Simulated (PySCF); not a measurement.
Someone meant to run PBE0/def2-SVPD, IEF-PCM(water) run with PySCF on BeCl$_{2}$, triplet, at a GFN2-xTB geometry (such geometries of metal compounds can be far from the true shape) (a higher spin typed on purpose: for a closed-shell molecule this is an excited state).

PySCF was given this input:
```python
from pyscf import gto, scf, dft, solvent

mol = gto.M(
    atom='''
Be    0.84943445   -0.71108466    0.72163267
Cl    0.83807862    0.30937295   -0.96661613
Cl   -1.03794555   -0.14205892    0.79682020
''',
    basis='def2-svpd',
    spin=2,
    verbose=4,
)

mf = dft.UKS(mol)
mf.xc = 'pbe0'
mf = mf.PCM()
mf.with_solvent.method = 'IEF-PCM'
mf.with_solvent.eps = 'water'
mf.kernel()
```

Output, abridged:

```
DIIS = <class 'pyscf.scf.diis.CDIIS'>
diis_start_cycle = 1
diis_space = 8
diis_damp = 0
SCF conv_tol = 1e-09
SCF conv_tol_grad = None
SCF max_cycles = 50
direct_scf = True
direct_scf_tol = 1e-13
number electrons alpha = 20  beta = 18
XC library pyscf.dft.libxc version 7.1.2
    S. Lehtola, C. Steigemann, M. J. T. Oliveira, and M. A. L. Marques,  SoftwareX 7, 1–5 (2018)
XC functionals = pbe0
    C. Adamo and V. Barone,  J. Chem. Phys. 110, 6158 (1999)
    M. Ernzerhof and G. E. Scuseria,  J. Chem. Phys. 110, 5029 (1999)
radial grids:
    Treutler-Ahlrichs [JCP 102, 346 (1995); DOI:10.1063/1.469408] (M4) radial grids

becke partition: Becke, JCP 88, 2547 (1988); DOI:10.1063/1.454033
pruning grids: <function nwchem_prune>
grids dens level: 3
symmetrized grids: False
atomic radii adjust function: <function treutler_atomic_radii_adjust>
small_rho_cutoff = 0
******** <class 'pyscf.solvent.pcm.PCM'> (In testing) ********

WARN: PCM is an experimental feature. It is still in testing.
Features and APIs may be changed in the future.

lebedev_order = 29 (302 grids per sphere)
eps = water
frozen = False
Set gradient conv threshold to 3.16228e-05
tot grids = 51488
Traceback (most recent call last):
  File "input.py", line 19, in <module>
  File "<string>", line 2, in kernel
  File "site-packages/pyscf/scf/hf.py", line 2099, in scf
  File "site-packages/pyscf/scf/hf.py", line 132, in kernel
  File "site-packages/pyscf/solvent/_attach_solvent.py", line 88, in get_veff
  File "site-packages/pyscf/solvent/ddcosmo.py", line 764, in kernel
  File "site-packages/pyscf/solvent/pcm.py", line 470, in _get_vind
  File "site-packages/pyscf/solvent/pcm.py", line 433, in build
TypeError: unsupported operand type(s) for -: 'str' and 'float'
```

Question: What went wrong, and how is it mended?

Answer: Eps was given the solvent's name. The program stops before any SCF cycle: `TypeError: unsupported operand type(s) for -: 'str' and 'float'`. Mend: 78.3553.
```diff
 mf.with_solvent.method = 'IEF-PCM'
-mf.with_solvent.eps = 'water'
+mf.with_solvent.eps = 78.3553
 mf.kernel()
```
The mended run converges to -934.49591 Eh.
